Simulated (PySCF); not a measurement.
Magnetic shielding above rings: a mixed set.

Definitions: NICS(0) = −σiso at the ring centroid; NICS(1) = −σiso and NICS(1)zz = −σzz at ±1 Å along the ring normal z. Level: GIAO PBE0/pcSseg-1 (PySCF, non-relativistic, gas phase) on the GFN2-xTB geometries, one conformer each. Atom numbers follow the mapped SMILES.

Question: Order these rings by mean NICS(1)zz, lowest (most negative) first (ppm).
A. ring C3–Si4–O5–Si6–C7 in `[CH3:1][CH2:2][C@@H:3]1[SiH2:4][O:5][SiH2:6][C:7]1=[O:8]`
B. ring C3–C4–N5–C6–N7–N8 in `[SiH3:1][O:2][c:3]1[cH:4][n:5][cH:6][n:7][n:8]1`
C. ring C3–C4–P5 in `[CH2:1]=[CH:2][C:3]1=[CH:4][P:5]1[P:6]([CH3:7])[CH3:8]`
D. ring C3–N4–N5–N6–C7 in `[O:1]=[CH:2][c:3]1[nH:4][n:5][n:6][c:7]1[SiH3:8]`
E. ring C3–C4–C5–C6–C7–O8 in `[CH2:1]=[C:2]([c:3]1[cH:4][cH:5][cH:6][cH:7][o+:8]1)[CH:9]1[CH2:10][CH2:11]1` (charge +1)
F. ring C7–C8–C9–C10–C11–C12 in `[CH3:1][O:2][C:3](=[O:4])[C:5]#[C:6][c:7]1[cH:8][cH:9][cH:10][cH:11][cH:12]1`
G. ring C3–C4–C5–C6–C7–C8 in `[CH2:1]=[CH:2][c:3]1[cH:4][cH:5][cH:6][c:7]2[c:8]1[CH2:9][O:10][C:11]2=[O:12]`

Answer: D (-32.7), F (-27.6), G (-26.6), B (-25.4), E (-18.7), C (-15.8), A (0.2).

```json
{"SMILES": "O=Cc1[nH]nnc1[SiH3]", "ring": "5-membered ring with 3 N; formal bonds all aromatic", "NICS(0)": "-11.6", "NICS(1)": "-13.2", "NICS(1)zz": "-32.7", "HOMA": "0.95", "rms pucker (Å)": "0.00", "ring atoms with four or more neighbours": "0"}
{"SMILES": "COC(=O)C#Cc1ccccc1", "ring": "6-membered carbocycle; formal bonds all aromatic", "NICS(0)": "-8.4", "NICS(1)": "-11.1", "NICS(1)zz": "-27.6", "HOMA": "0.99", "rms pucker (Å)": "0.00", "ring atoms with four or more neighbours": "0"}
{"SMILES": "C=Cc1cccc2c1COC2=O", "ring": "6-membered carbocycle; formal bonds all aromatic", "NICS(0)": "-8.2", "NICS(1)": "-11.0", "NICS(1)zz": "-26.6", "HOMA": "0.99", "rms pucker (Å)": "0.00", "ring atoms with four or more neighbours": "0"}
{"SMILES": "[SiH3]Oc1cncnn1", "ring": "6-membered ring with 3 N; formal bonds all aromatic", "NICS(0)": "-4.3", "NICS(1)": "-10.3", "NICS(1)zz": "-25.4", "HOMA": "0.96", "rms pucker (Å)": "0.00", "ring atoms with four or more neighbours": "0"}
{"SMILES": "C=C(c1cccc[o+]1)C1CC1", "ring": "6-membered ring with O; formal bonds all aromatic", "NICS(0)": "-4.2", "NICS(1)": "-8.2", "NICS(1)zz": "-18.7", "HOMA": "0.80", "rms pucker (Å)": "0.00", "ring atoms with four or more neighbours": "0"}
{"SMILES": "C=CC1=CP1P(C)C", "ring": "3-membered ring with P; formal bonds 1 double, 2 single", "NICS(0)": "-25.6", "NICS(1)": "-6.5", "NICS(1)zz": "-15.8", "HOMA": "-1.11", "rms pucker (Å)": "0.00", "ring atoms with four or more neighbours": "0"}
{"SMILES": "CC[C@@H]1[SiH2]O[SiH2]C1=O", "ring": "5-membered ring with O and 2 Si; formal bonds all single", "NICS(0)": "1.6", "NICS(1)": "-0.7", "NICS(1)zz": "0.2", "HOMA": "–", "rms pucker (Å)": "0.14", "ring atoms with four or more neighbours": "3"}
```

NICS(0) gives another order. The isotropic NICS(1) gives the same order. Over the 6 rings with a HOMA value its correlation coefficient with NICS(1)zz is -0.73. HOMA uses Krygowski's 1993 parameters; it is left out where a ring has a four-coordinate atom, a triple bond, no multiple bond or a kind of bond without parameters. NICS(1) and NICS(1)zz are means over the two faces.

Time and hardware: 7 timed runs behind this (PBE0/pcSseg-1 NMR shielding; inputs of 13 to 22 atoms) took 18 to 86 s of wall time each (median 46 s), on one thread of various Arm Neoverse processors (where recorded). Some hosts were shared with other jobs, which can slow a run.
